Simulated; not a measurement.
# One elementary step

Start structure (C$_{3}$H$_{7}$Si, doublet), relaxed at PBE0-D4/def2-TZVP:

```
11
angstrom
C 0.6937 -1.5430 0.8594
C 1.0750 -0.7503 0.0419
C 1.5176 0.2162 -0.9417
Si -2.0930 0.4289 0.7076
H 0.3690 -2.2528 1.5827
H 1.0305 1.1813 -0.7804
H 2.5980 0.3668 -0.8808
H 1.2767 -0.1200 -1.9529
H -1.9499 0.0853 -0.7311
H -1.0620 1.4161 1.1222
H -3.4557 0.9716 0.9731
```

The step: C₃H₄ (C#CC) + SiH₃ → C₃H₇Si ([CH3][C][CH][SiH3]); bonds formed: C1–Si4. Program: an electronic-structure code. Basis: def2-TZVPP and def2-QZVPP. Cores are frozen in the correlated methods; orbitals are unrestricted. Extrapolation: Hartree–Fock as exp(−7.88 √X), correlation as X^−2.97. Energies below are by CCSD(T) at an estimated basis limit (MP2 extrapolated from triple and quadruple zeta, plus CCSD(T) − MP2 in triple zeta).

(1) What are the electronic barrier and the energy of the step, from the start structure to the end structure? (To be estimated.)

The T1 diagnostic stays at or below 0.028. ⟨S²⟩ of the unrestricted Hartree–Fock references: 0.75 to 0.91 (a pure state has 0.75). The unrestricted reference is spin-contaminated, which hurts MP2 most.

## Answers

(1) Computed: Barrier 17.7 kJ/mol; step energy -101.9 kJ/mol (downhill); reverse barrier, their difference, 119.6 kJ/mol. Barrier and step energy count from the start structure, the reverse barrier from the end structure.

The saddle point: One imaginary mode of 242i cm⁻¹.
```json
{"pair": "C1–Si4", "start (Å)": "3.42", "saddle (Å)": "2.65", "end (Å)": "1.87"}
```

Zero-point energy (harmonic, PBE0-D4): ZPE is 205.3 kJ/mol at the start and 205.5 kJ/mol at the saddle, so the barrier goes from 17.7 to 17.8 kJ/mol.

Radical steps of this kind take place in plasma deposition and etching.

Labels in which every atom is bracketed show which atoms are joined, not bond orders.

For scale, one of the runs: CCSD(T)/def2-TZVPP, 233 basis functions, launched by `dft run in.yaml --threads 8 --pin off --events-out ev --progress --plain --max-ram 19148MiB`. The run took 97 s on 8 CPU threads of a Oxide Virtual Turin-like (shared host), with 11 GiB of host memory at its peak.
